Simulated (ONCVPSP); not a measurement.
How hard is this plutonium (Pu) ONCV potential?

- Element: Pu (Z = 94)
- Generator: ONCVPSP 4.0.1
- Type: optimised norm-conserving Vanderbilt (ONCV)
- Functional: PBEsol
- Relativity: fully relativistic
- Frozen core: [Xe] 4f14 5d10
- Valence charge: 16
- Reference configuration: 5f6 6s2 6p6 7s2
- Partial waves: 6s+7s: rc 2.25 bohr, ncon 3, nbas 6, qcut 6.4 1/bohr, 2 projectors; 6p: rc 2.50 bohr, ncon 4, nbas 7, qcut 5.1 1/bohr, 1 projector; d scattering state at 0.16 Ha: rc 2.15 bohr, ncon 5, nbas 8, qcut 3.8 1/bohr, 2 projectors, debl 2.2 Ha; 5f: rc 1.55 bohr, ncon 3, nbas 7, qcut 9.6 1/bohr, 2 projectors, debl 3.6 Ha
- Local potential: polynomial inside 1.40 bohr (lpopt 5, dvloc0 0 Ha)
- Core correction: Teter function, fcfact 4.75, rcfact 1.65

Open shells are filled in proportion to 2j + 1.

In the d channel the program set the typed energies aside and used 0.050, 2.250 Ha (j = l + 1/2; the other j can differ).

Task: For each optimised wave give the share of its norm inside rc, the residual kinetic energy above qcut (Ha) and the cutoffs (Ha) for errors of 10, 1, 0.1 and 0.01 mHa per electron.

Result:

| wave | norm inside rc | residual KE | 10 mHa | 1 mHa | 0.1 mHa | 0.01 mHa |
| --- | --- | --- | --- | --- | --- | --- |
| 6s | 0.951 | 1.8e-07 | 9.7 | 12.7 | 15.1 | 16.8 |
| 7s | 0.062 | 4.3e-08 | 7.4 | 11.2 | 14.1 | 16.3 |
| 6p j=3/2 | 0.855 | 4.5e-06 | 3.6 | 8.3 | 10.7 | 12.3 |
| 6p j=1/2 | 0.940 | 1.3e-06 | 4.9 | 6.3 | 7.4 | 10.6 |
| d projector 1 j=5/2 | 0.336 | 2.9e-04 | 3.6 | 5.1 | 12.3 | 29.2 |
| d projector 2 j=5/2 | 0.131 | 6.4e-03 | 5.8 | 51.8 | 62.6 | 68.9 |
| d projector 1 j=3/2 | 0.373 | 4.5e-04 | 3.9 | 5.6 | 18.8 | 38.8 |
| d projector 2 j=3/2 | 0.130 | 2.7e-03 | 5.6 | 34.2 | 60.4 | 67.2 |
| 5f j=7/2 | 0.652 | 3.2e-05 | 33.3 | 38.9 | 43.6 | 94.5 |
| f projector 2 j=7/2 | 0.113 | 2.0e-04 | 36.0 | 42.3 | 55.5 | 117.8 |
| 5f j=5/2 | 0.684 | 3.3e-05 | 33.7 | 39.3 | 43.8 | 92.9 |
| f projector 2 j=5/2 | 0.116 | 2.3e-04 | 36.2 | 42.5 | 57.3 | 119.6 |

The occupied waves need 39 Ha and 44 Ha for 1 and 0.1 mHa. Note: ghosts flagged at negative energy: s at -55.6 eV, p3/2 at -12.9 eV; GHOST(+) flagged for d5/2 at 123.5 eV. A true bound ghost makes a file unfit for plane-wave use. 2 of 4 tests not solved or not reliable.

The ONCVPSP run behind this took 8.1 s (wall time) on one thread (processor not recorded).
